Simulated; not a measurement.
One start relaxed at several levels (unnamed code in def2-TZVP with def2 ECPs; the program runs unrestricted): PtO, multiplicity 3.

```xyz
2

Pt    -0.0142    -0.0203    -0.9298
O      0.0142     0.0203     0.9298
```
Charge 0, spin multiplicity 3.

Bonds are judged by distance (1.2 times the sum of covalent radii, 1.32 for bridging hydrogen, 1.5 where pieces are held stiffly; atoms across a flat four-ring of two O, N, S or halogen bridges, and doubly bridged s-block atoms, are not joined).

The multiplicity alone is fixed; the levels may sit in different spatial states. CCSD(T) was run as well and is left out as doubtful (T1 = 0.074).

```tsv
level	first stationary point	lowering from it (kcal/mol)	final structure	point group	O–Pt bonds (Å)	lowest mode (cm⁻¹)	rough cost (core-s, shared machine)
PBE	minimum	0.0	same bonds	C∞v	1.738	846	40
r2SCAN	minimum	0.0	same bonds	C∞v	1.724	887	60
B3LYP (VWN5)	minimum	0.0	same bonds	C∞v	1.737	846	30
PBE0	minimum	0.0	same bonds	C∞v	?	?	30
```

**Question.** Estimate the withheld PBE0 entries.

**Answer.** 
- PBE0, O–Pt bonds (Å): 1.720
- PBE0, lowest mode (cm⁻¹): 879

No other multiplicity that converged ends lower. Spin–orbit coupling is left out, which matters for heavy atoms.
PBE: At the end point <S²> = 2.00.
r2SCAN, B3LYP (VWN5), PBE0: At the end point <S²> = 2.01.
